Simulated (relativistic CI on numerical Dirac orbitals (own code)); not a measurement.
**Md¹⁹⁺: q coefficients and field-shift factors**

Computed by Dirac-Coulomb-Breit CI, KLI orbitals optimised for each configuration, derivatives by finite differences, unscaled Slater integrals, QED left out (own radial code, finite nucleus).

Configurations in the expansion (outside the closed core [Xe] 4f14 5d10): 5f2 6s2, 5f4, 5f3 6s, 5f 6s2 6p, 5f2 6s 6p, 5f 6s 6p2, 6s2 6p2, 6s 6p3, 5f2 6p2, 5f 6p3. Double excitations out of closed p, d and f shells are left out; levels of such configurations are missing from the list, as are those of other unlisted configurations, and high levels can miss mixing partners.

With x = (α/α₀)² − 1 an excitation energy changes as ω = ω₀ + qx; K = 2q/ω₀ is the relative enhancement. Terms are leading LS components, so labels can repeat. The field-shift factor is F = δν/δ⟨r²⟩ for the transition from the lowest level.

Lowest level 5f2 6s2 3H_4.

```
         Level  ω₀ (cm⁻¹)  q (cm⁻¹)       K  F (GHz/fm²)
  5f2 6s2 3F_2    11673.4     -5400  -0.925         7.83
  5f2 6s2 3H_5    25165.6     22360    1.78           11
  5f2 6s2 1G_4    31545.4     14070   0.892         18.7
  5f2 6s2 3F_3    32592.6     18870    1.16         14.6
  5f2 6s2 3H_6    43644.3     31730    1.45         16.9
  5f2 6s2 3P_0    46041.6     -6066  -0.264         13.6
  5f2 6s2 1D_2    52177.1     17650   0.677         15.6
  5f2 6s2 3F_4    60278.4     42360    1.41           25
  5f2 6s2 3P_1    61309.5     21210   0.692         13.4
  5f2 6s2 1I_6    67573.4     33450    0.99         19.6
  5f2 6s2 3P_2    81533.2     12160   0.298           48
5f 6s2 6p 3G_3    90345.7   -586400     -13          557
5f 6s2 6p 3F_2   103437.3   -538200   -10.4          517
```

At this charge transitions that keep the count of f electrons are usually good to a few per cent. Terms inside the open d or f shell come out 10 to 20 % too wide with unscaled integrals. Levels that differ in their count of f electrons can be misplaced by several ten thousand cm⁻¹, since the correlation energy of f electrons is missing or only estimated; rates across such gaps can be off by orders of magnitude.
